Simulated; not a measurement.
# Reading a saddle point

A first-order saddle point of Si$_{2}$H$_{6}$F$_{2}$, singlet, PBE0-D4/def2-TZVP, with one imaginary mode of 1217i cm⁻¹:

```
10
angstrom
Si -1.1528 0.5143 -0.1584
H -0.2934 -1.0890 -0.0231
F -1.9363 0.1893 -1.5067
F -0.8382 2.0794 -0.2317
H -2.0651 0.3182 0.9927
H 0.4811 -1.6918 0.2565
Si 1.2693 -0.2172 0.1446
H 0.6817 -0.0668 1.5138
H 1.2682 -0.5321 -1.3086
H 2.5855 0.4958 0.3210
```

Program: an electronic-structure code. Basis: def2-TZVPP and def2-QZVPP. Cores are frozen in the correlated methods. Extrapolation: Hartree–Fock as exp(−7.88 √X), correlation as X^−2.97.

(1) Which contacts change along the imaginary mode, and what lies on either side? (A judgement: the text doesn't fix the answer.)

(2) Which side is lower, and how far does the saddle lie above each? (An estimate is asked for; the value comes from the calculation.)

No T1 diagnostic of these runs exceeds 0.014.

Results:

(1) By the calculation: The step is SiH₂F₂ ([F][SiH2][F]) + SiH₄ → Si₂H₄F₂ ([F][SiH]([F])[SiH3]) + H₂, with the molecules in contact on both sides. Shortening one way: Si1–Si7, H2–H6; lengthening the same way: Si1–H2, H6–Si7.
```
   pair  one side (Å)  saddle (Å)  other side (Å)
Si1–Si7          3.97        2.55            2.34
  H2–H6          5.02        1.02            0.75
 Si1–H2          1.47        1.82            3.68
 H6–Si7          1.48        1.68            3.67
```

(2) The calculation gives: The side with Si1–H2, H6–Si7 short is lower by 0.366 eV; the saddle lies 3.375 eV above it and 3.008 eV above the other (CCSD(T) at an estimated basis limit (MP2 extrapolated from triple and quadruple zeta, plus CCSD(T) − MP2 in triple zeta); electronic energies).

Labels in which every atom is bracketed show which atoms are joined, not bond orders.

For scale, one of the runs: CCSD(T)/def2-TZVPP, 230 basis functions, launched by `dft run in.yaml --threads 4 --pin off --events-out ev --progress --plain --max-ram 9574MiB`. The run took 83 s on 4 CPU threads of an Arm Neoverse V2 (shared host), with 3.8 GiB of host memory at its peak.
